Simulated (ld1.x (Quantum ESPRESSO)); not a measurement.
## Logarithmic derivatives: Ce (Z = 58), PAW

ld1.x (Quantum ESPRESSO) 7.5 input, shortened:

```
&input
   title='Ce', zed=58., rel=1, dft='PBE', iswitch=3,
   config='[Xe] 4f1 5d1 6s2 6p0'
 /
 &inputp
   pseudotype=3, lpaw=.true., tm=.true., lloc=-2, rcloc=1.45,
   nlcc=.false.,
   which_augfun='PSQ', rmatch_augfun_nc=.true.
 /
8
5S  1  0   2.00   0.00  1.95  2.20  0.0
6S  2  0   2.00   0.00  1.95  2.20  0.0
5P  2  1   6.00   0.00  2.70  3.50  0.0
6P  3  1   0.00   0.00  2.70  3.50  0.0
5D  3  2   1.00   0.00  3.00  3.40  0.0
5D  3  2   0.00   0.80  3.00  3.40  0.0
4F  4  3   1.00   0.00  1.50  1.60  0.0
4F  4  3   0.00   1.95  1.50  1.60  0.0
 &test
   configts(1)='4f1 5s2 5p6 5d1 6s2 6p0'
 /
```

The phase is arctan(r·u′/u) with u = r·R(r), unwrapped; energies in Ry, scanned from -5 to 5 Ry. A pole is an energy at which the radial function vanishes at the test radius. The pseudo phase is shifted by a multiple of π to meet the all-electron one at the reference energy, and phase errors are pseudo minus all-electron; the curves can meet again beyond the range given. Levels narrower than the energy grid can be missing from the lists of poles.

Question: For each channel, where are the poles, and over which energies does the pseudopotential scatter like the atom?

Answer:

```
channel  radius (bohr)  reference energy (Ry)  poles, all-electron       poles, pseudo  unbroken range about the reference energy with phases within 0.05 rad  phase error 1 Ry above the reference energy (rad)
      s           3.79                  -0.28          -2.97, 0.94   -2.97, 0.93, 3.47                                                              below 2.2                                             -0.001
      p           3.79                  -0.10          -1.67, 1.74  -1.67, -1.14, 1.12                                                            -0.7 to 0.1                                             -0.138
      d           3.79                  -0.22           0.08, 3.24   -2.94, 0.08, 2.70                                                            -2.8 to 1.3                                             +0.000
      f           3.79                  -0.40          -0.38, 1.98         -0.38, 1.98                                                        the whole range                                             +0.000
```

The ghost test of this file was not conclusive. Its overlap operator is not positive definite in a basis up to 400 Ry (lowest eigenvalue p -0.53, d -0.53), so the file is unfit for use: the generalised eigenproblem breaks down once the basis is large enough, and its test numbers describe a broken file.

Phases in the f channel:

| E (Ry) | all-electron | pseudo |
| --- | --- | --- |
| -5.00 | 1.457 | 1.457 |
| -4.48 | 1.451 | 1.451 |
| -3.96 | 1.444 | 1.444 |
| -3.44 | 1.435 | 1.435 |
| -2.92 | 1.425 | 1.425 |
| -2.40 | 1.412 | 1.412 |
| -1.88 | 1.394 | 1.394 |
| -1.36 | 1.369 | 1.369 |
| -0.84 | 1.327 | 1.327 |
| -0.32 | -1.787 | -1.786 |
| 0.20 | -1.992 | -1.992 |
| 0.72 | -2.687 | -2.687 |
| 1.24 | -4.353 | -4.352 |
| 1.76 | -4.654 | -4.654 |
| 2.28 | -4.781 | -4.781 |
| 2.80 | -4.924 | -4.924 |
| 3.32 | -5.493 | -5.490 |
| 3.84 | -7.447 | -7.445 |
| 4.36 | -7.714 | -7.713 |
| 4.88 | -7.799 | -7.799 |

Run time: the calculation behind this took 4.7 s on one thread (processor not recorded).
